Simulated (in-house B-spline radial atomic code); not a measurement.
Whole-atom quantities along the 60-electron series, configuration [Kr] 4d10 4f14. Breit and QED terms are first order and not part of the total energy; the density at the nucleus is averaged over the nuclear charge. Computed with an all-electron radial atomic-structure program (B-spline basis): Dirac-Hartree-Fock, average of the configuration, finite nuclei.

| ion | Z | E/Z² (Eh) | Σ<r²> (bohr²) | n(0)/Z³ (bohr⁻³) | Lamb diamagnetic shielding (ppm) | repulsion over attraction | Breit energy (eV) | self-energy (eV) | vacuum polarisation (eV) | Dirac less non-relativistic energy (Eh) |
| --- | --- | --- | --- | --- | --- | --- | --- | --- | --- | --- |
| Np33+ | 93 | -3.2759 | 4.5397 | 7.3381 | 13554.7 | 0.10939 | 1024.15 | 963.39 | -231.27 | -2498.4 |
| Pu34+ | 94 | -3.2937 | 4.3791 | 7.6002 | 13800.4 | 0.10807 | 1064.46 | 1009.62 | -245.97 | -2629.19 |
| Am35+ | 95 | -3.3116 | 4.2269 | 7.9884 | 14051.5 | 0.10675 | 1106.13 | 1058 | -261.98 | -2766.65 |
| Cm36+ | 96 | -3.3297 | 4.0825 | 8.4913 | 14308.4 | 0.10543 | 1149.2 | 1108.62 | -279.35 | -2911 |
| Bk37+ | 97 | -3.3478 | 3.9453 | 8.9478 | 14569.4 | 0.10412 | 1193.56 | 1161.51 | -297.63 | -3061.34 |
| Cf38+ | 98 | ? | ? | ? | ? | ? | ? | ? | ? | ? |
| Es39+ | 99 | -3.3844 | 3.6908 | 9.9154 | 15106.8 | 0.10152 | 1286.53 | 1274.49 | -337.84 | -3382.47 |
| Fm40+ | 100 | ? | ? | ? | ? | ? | ? | ? | ? | ? |
| Md41+ | 101 | ? | ? | ? | ? | ? | ? | ? | ? | ? |
| No42+ | 102 | -3.4403 | 3.3521 | 11.624 | 15956.9 | 0.097665 | 1437.39 | 1464.31 | -409.05 | -3920.55 |

(1) Fill in the row of Cf38+.

(2) Fill in the row of Fm40+.

(3) Fill in the row of Md41+.

(4) With what power of Z does the column «Σ<r²> (bohr²)» change over this range?

Results:

(1) E/Z² (Eh): -3.366; Σ<r²> (bohr²): 3.8149; n(0)/Z³ (bohr⁻³): 9.4052; Lamb diamagnetic shielding (ppm): 14835.2; repulsion over attraction: 0.10282; Breit energy (eV): 1239.31; self-energy (eV): 1216.75; vacuum polarisation (eV): -317.04; Dirac less non-relativistic energy (Eh): -3218.28.

(2) E/Z² (Eh): -3.4028; Σ<r²> (bohr²): 3.5725; n(0)/Z³ (bohr⁻³): 10.426; Lamb diamagnetic shielding (ppm): 15383.7; repulsion over attraction: 0.10023; Breit energy (eV): 1335.22; self-energy (eV): 1334.87; vacuum polarisation (eV): -359.93; Dirac less non-relativistic energy (Eh): -3553.81.

(3) E/Z² (Eh): -3.4215; Σ<r²> (bohr²): 3.4597; n(0)/Z³ (bohr⁻³): 11.005; Lamb diamagnetic shielding (ppm): 15667.1; repulsion over attraction: 0.098947; Breit energy (eV): 1385.5; self-energy (eV): 1398.08; vacuum polarisation (eV): -383.67; Dirac less non-relativistic energy (Eh): -3733.13.

(4) A fit of the logarithm of its size against log Z from Z = 93 to 102 has slope -3.28. Unscreened non-relativistic hydrogenic orbitals would give -2.

Timing: 20 timed runs behind this took 0.05 to 2.7 s of wall time each (median 0.42 s), on one thread (processor not recorded).
